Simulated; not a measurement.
All-electron atom: Sb3+ in [Kr] 4d10 5s1 5d1 (not the ground configuration).

Calculated with a radial shooting solver on a logarithmic mesh with Libxc functionals: scalar-relativistic Kohn-Sham, LDA (Slater exchange, Perdew-Zunger correlation), spin-polarised, spherical densities, finite nucleus; open shells are filled with parallel spins first (spin-orbit coupling, left out, can overturn this in heavy ions); Fermi nuclear charge, rms radius 4.6802 fm.

Energy parts (eV):
| part | energy |
|---|---|
| total | -176143.138 |
| kinetic | 184171.309 |
| electron-nucleus | -424556.441 |
| Hartree | 68693.378 |
| exchange-correlation | -4451.384 |

Orbitals (lengths in bohr, moments of r in powers of bohr; r(max) is where P^2 peaks):
| orbital | occ. | eigenvalue (eV) | <r> | <1/r> | <r^2> | r(max) |
|---|---|---|---|---|---|---|
| 1s up | 1 | -30303.16 | 0.02845 | 54.26 | 0.001096 | 0.01837 |
| 1s down | 1 | -30303.10 | 0.02845 | 54.26 | 0.001096 | 0.01837 |
| 2s up | 1 | -4640.947 | 0.1227 | 12.40 | 0.01776 | 0.1038 |
| 2s down | 1 | -4640.889 | 0.1227 | 12.40 | 0.01776 | 0.1038 |
| 2p up | 3 | -4172.592 | 0.1072 | 11.91 | 0.01402 | 0.08306 |
| 2p down | 3 | -4172.539 | 0.1072 | 11.91 | 0.01402 | 0.08306 |
| 3s up | 1 | -936.5485 | 0.3311 | 4.415 | 0.1253 | 0.3003 |
| 3s down | 1 | -936.4802 | 0.3311 | 4.416 | 0.1253 | 0.3003 |
| 3p up | 3 | -783.8198 | 0.3291 | 4.205 | 0.1257 | 0.2937 |
| 3p down | 3 | -783.7496 | 0.3291 | 4.205 | 0.1257 | 0.2937 |
| 3d up | 5 | -549.9646 | 0.3056 | 3.975 | 0.1108 | 0.2440 |
| 3d down | 5 | -549.8932 | 0.3056 | 3.975 | 0.1108 | 0.2440 |
| 4s up | 1 | -182.1487 | 0.7902 | 1.763 | 0.7066 | 0.7220 |
| 4s down | 1 | -181.9855 | 0.7899 | 1.764 | 0.7058 | 0.7221 |
| 4p up | 3 | -135.2307 | 0.8512 | 1.606 | 0.8272 | 0.7615 |
| 4p down | 3 | -135.0398 | 0.8502 | 1.607 | 0.8250 | 0.7615 |
| 4d up | 5 | -66.9319 | 1.018 | 1.306 | 1.219 | 0.8454 |
| 4d down | 5 | -66.5829 | 1.012 | 1.312 | 1.202 | 0.8446 |
| 5s up | 1 | -42.6274 | 1.988 | 0.6542 | 4.426 | 1.792 |
| 5s down | 0 | -40.9902 | 1.971 | 0.6625 | 4.355 | 1.774 |
| 5d up | 1 | -18.9697 | 3.144 | 0.4076 | 11.12 | 2.822 |
| 5d down | 0 | -17.2446 | 3.239 | 0.3953 | 11.86 | 2.855 |

The highest occupied level is 5d up at -18.970 eV. The configuration is held as typed, so some empty levels lie below it. Summed over all electrons, <r^2> = 36.26 bohr^2, which gives a Langevin (diamagnetic) susceptibility term of -28.7 x 10^-6 cm^3/mol. The electron density at the nucleus is 2.142e+05 e/bohr^3 (large components only). Spin moment in Bohr magnetons: 2. The density falls to 0.001 e/bohr^3 at r = 4.13 bohr. The spin density at the nucleus is 65.55 e/bohr^3 (1s 0.25, 2s 0.02, 3s -0.04, 4s -0.15, 5s 65.48).

The run behind this took 0.21 s of wall time on one thread (processor not recorded).
